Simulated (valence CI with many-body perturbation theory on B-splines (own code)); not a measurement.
# E1 line list for Lr LXXII

Calculated by relativistic CI+MBPT: four valence electrons over a frozen Dirac-Fock core [Ar] 3d10, a basis of 11 s, 11 p, 10 d, 8 f, 5 g, 2 h functions for each j, with the one-electron correlation potential Σ1 (screened to all orders), the two-electron term Σ2, the three-electron term Σ3, Breit, model QED; selected single and double excitations, second order for the rest, scaled by the run's own slope (own B-spline code, finite nucleus).

No measured spectrum was set against this ion. As an estimate, large intervals hold to a few tenths of a per cent, small ones and those within an open d or f shell to about a per cent. Among the levels kept, up to 620 cm⁻¹ of a level comes from second order outside the variational space, and about a tenth of that is noise between levels of different J, which matters for small intervals.

Lines 51 to 100 of 581 in falling wavelength, among levels below 2152.5 eV, chosen from the strongest by gf and those to the six lowest levels. Wavelengths and rates use the calculated energies. Electric multipoles are in the length gauge, E1 and E2 with the static RPA response of the core. Weak lines are less certain than strong ones. Lines between different terms over intervals too small for the method are left out, as are lines whose strength nearly cancels. Where a level lies close to another of its J and parity, the split of strength between their lines is uncertain. The highest levels of a list are the least certain.

Levels are named by their leading jj configuration (3d3/2^4 stands for four electrons in 3d with j = 3/2), which in mixed levels can hold well under half, so a name can repeat and another be missing. Letters in brackets count levels of one name in rising energy.

```
λ vac (nm)                           Upper                           Lower   A (s⁻¹)  log gf  Branch %
     6.590          (4s 4p1/2^2 4f7/2) J=3          (4s^2 4p1/2 4f7/2) J=3  2.54e+10   -0.94       3.8
     6.589          (4s 4p1/2^2 4f5/2) J=3          (4s^2 4p1/2 4f5/2) J=3  5.00e+10   -0.64       4.5
     6.582      (4s 4p1/2 4d5/2^2) J=3 [b]              (4s^2 4d5/2^2) J=4  6.47e+10   -0.53       1.5
     6.534  (4s 4p1/2 4p3/2 4f7/2) J=3 [d]          (4s^2 4p3/2 4f7/2) J=2  7.14e+10   -0.50       0.6
     6.534       (4p1/2^2 4p3/2 4d5/2) J=1  (4s 4p1/2 4p3/2 4d5/2) J=2 [c]  9.36e+10   -0.75       1.4
     6.512       (4p1/2^2 4p3/2 4d5/2) J=2  (4s 4p1/2 4p3/2 4d5/2) J=2 [b]  5.73e+10   -0.74       0.8
     6.490          (4s 4p1/2^2 4d5/2) J=2          (4s^2 4p1/2 4d5/2) J=3  8.82e+10   -0.56       6.3
     6.488          (4s 4p1/2^2 4d3/2) J=2          (4s^2 4p1/2 4d3/2) J=2  5.93e+10   -0.73      35.5
     6.462       (4p1/2^2 4p3/2 4d5/2) J=1  (4s 4p1/2 4p3/2 4d5/2) J=1 [c]  6.40e+10   -0.92       1.0
     6.455  (4s 4p1/2 4p3/2 4f7/2) J=4 [c]          (4s^2 4p3/2 4f7/2) J=4  3.27e+10   -0.73       0.4
     6.454  (4s 4p1/2 4d3/2 4d5/2) J=3 [e]          (4s^2 4d3/2 4d5/2) J=4  3.75e+10   -0.78       0.2
     6.444  (4s 4p1/2 4p3/2 4d5/2) J=3 [d]          (4s^2 4p3/2 4d5/2) J=3  5.21e+10   -0.64       0.5
     6.428  (4s 4p1/2 4p3/2 4f7/2) J=3 [c]          (4s^2 4p3/2 4f7/2) J=4  6.54e+10   -0.55       0.7
     6.425           (4p1/2^2 4d3/2^2) J=2          (4s 4p1/2 4d3/2^2) J=3  1.11e+11   -0.46      26.2
     6.396  (4s 4p1/2 4p3/2 4f7/2) J=4 [c]          (4s^2 4p3/2 4f7/2) J=3  2.85e+10   -0.80       0.4
     6.386  (4s 4p1/2 4p3/2 4d5/2) J=4 [b]          (4s^2 4p3/2 4d5/2) J=4  3.06e+10   -0.77       1.3
     6.371  (4s 4p1/2 4p3/2 4f7/2) J=5 [c]          (4s^2 4p3/2 4f7/2) J=5  5.36e+10   -0.45       0.7
     6.353  (4s 4p1/2 4p3/2 4d5/2) J=2 [d]          (4s^2 4p3/2 4d5/2) J=3  6.92e+10   -0.68       0.5
     6.326  (4s 4p1/2 4p3/2 4f5/2) J=3 [c]          (4s^2 4p3/2 4f5/2) J=4  6.59e+10   -0.56       0.5
     6.326  (4s 4p1/2 4p3/2 4f5/2) J=2 [c]          (4s^2 4p3/2 4f5/2) J=3  3.93e+10   -0.93       0.4
     6.314       (4p1/2^2 4p3/2 4d5/2) J=2  (4s 4p1/2 4p3/2 4d5/2) J=3 [b]  6.96e+10   -0.68       1.0
     6.312  (4s 4p1/2 4p3/2 4f7/2) J=4 [d]          (4s^2 4p3/2 4f7/2) J=5  6.29e+10   -0.47       0.5
     6.310       (4p1/2^2 4p3/2 4d5/2) J=3  (4s 4p1/2 4p3/2 4d5/2) J=4 [c]  6.22e+10   -0.59       0.9
     6.254          (4s 4p1/2^2 4p3/2) J=1          (4s^2 4p1/2 4p3/2) J=2  1.10e+11   -0.71       1.5
     6.198      (4s 4p1/2 4p3/2^2) J=2 [b]              (4s^2 4p3/2^2) J=2  6.43e+10   -0.73       0.5
     6.184             (4p1/2 4p3/2^3) J=1                (4s 4p3/2^3) J=2  1.06e+11   -0.74       0.4
     6.168  (4s 4p1/2 4p3/2 4d5/2) J=3 [c]          (4s^2 4p3/2 4d5/2) J=4  6.92e+10   -0.56       0.6
     6.163             (4p1/2 4p3/2^3) J=2                (4s 4p3/2^3) J=2  6.08e+10   -0.76       0.3
     6.103       (4p1/2^2 4p3/2 4d5/2) J=2  (4s 4p1/2 4p3/2 4d5/2) J=3 [a]  4.90e+10   -0.86       0.7
     6.079           (4p1/2^2 4p3/2^2) J=2          (4s 4p1/2 4p3/2^2) J=3  1.28e+11   -0.45       1.3
     6.079  (4s 4p1/2 4p3/2 4d5/2) J=4 [c]          (4s^2 4p3/2 4d5/2) J=4  2.99e+10   -0.83       0.4
     6.059       (4p1/2^2 4p3/2 4d5/2) J=4      (4s 4p1/2 4p3/2 4d5/2) J=5  1.28e+11   -0.20       2.3
     6.056          (4s 4p1/2^2 4p3/2) J=1          (4s^2 4p1/2 4p3/2) J=1  3.29e+10   -1.27       0.5
     6.056  (4s 4p1/2 4p3/2 4d3/2) J=2 [d]          (4s^2 4p3/2 4d3/2) J=3  7.78e+10   -0.67       0.3
     6.010       (4p1/2^2 4p3/2 4d5/2) J=3  (4s 4p1/2 4p3/2 4d5/2) J=4 [b]  5.68e+10   -0.67       0.8
     5.987       (4p1/2^2 4p3/2 4d3/2) J=3      (4s 4p1/2 4p3/2 4d3/2) J=4  1.47e+11   -0.26       1.7
     5.955           (4p1/2^2 4d3/2^2) J=2      (4s 4p1/2 4d3/2^2) J=2 [a]  5.06e+10   -0.87      11.9
     5.919       (4p1/2^2 4p3/2 4d3/2) J=2  (4s 4p1/2 4p3/2 4d3/2) J=3 [a]  9.96e+10   -0.58       2.2
     5.602       (4p1/2^2 4p3/2 4d5/2) J=4  (4s 4p1/2 4p3/2 4d5/2) J=4 [a]  5.07e+10   -0.67       0.9
     5.535       (4p1/2^2 4p3/2 4d3/2) J=1  (4s 4p1/2 4p3/2 4d3/2) J=2 [a]  9.45e+10   -0.89       1.4
     5.184          (4s 4p1/2^2 4d3/2) J=1          (4s 4p1/2^2 4p3/2) J=1  6.05e+10   -1.14      36.8
     5.043          (4s 4p1/2^2 4d3/2) J=2          (4s 4p1/2^2 4p3/2) J=1  1.19e+10   -1.64       7.1
     4.994           (4p1/2^2 4d3/2^2) J=2       (4p1/2^2 4p3/2 4d3/2) J=3  6.11e+10   -0.94      14.4
     4.937       (4p1/2^2 4p3/2 4d3/2) J=2           (4p1/2^2 4p3/2^2) J=2  6.42e+10   -0.93       1.4
     4.900          (4s^2 4p1/2 4d3/2) J=2          (4s^2 4p1/2 4p3/2) J=2  5.36e+10   -1.02      93.8
     4.875  (4s 4p1/2 4d3/2 4d5/2) J=4 [b]  (4s 4p1/2 4p3/2 4d5/2) J=4 [b]  5.34e+10   -0.77       2.6
     4.778          (4s^2 4p1/2 4d3/2) J=2          (4s^2 4p1/2 4p3/2) J=1  3.54e+09   -2.22       6.2
     4.741          (4s 4p1/2^2 4d3/2) J=1          (4s 4p1/2^2 4p3/2) J=2  1.78e+10   -1.74      10.8
     4.623          (4s 4p1/2^2 4d3/2) J=2          (4s 4p1/2^2 4p3/2) J=2  6.58e+10   -0.98      39.4
     4.603      (4s 4p1/2 4d3/2 4d5/2) J=5      (4s 4p1/2 4p3/2 4d5/2) J=5  7.36e+10   -0.59      22.0
```

(1) How does gf follow from A for the line at 6.462 nm?

Answers

(1) gf = 1.4992 × (2J+1)_upper × A / σ², with σ = 1547465 cm⁻¹ and 2J+1 = 3: gf = 0.120.

Run time: a run of the calculation behind this took 2.3 min (wall time) on one thread of Arm Neoverse V2. The host was shared, so the time is rough.
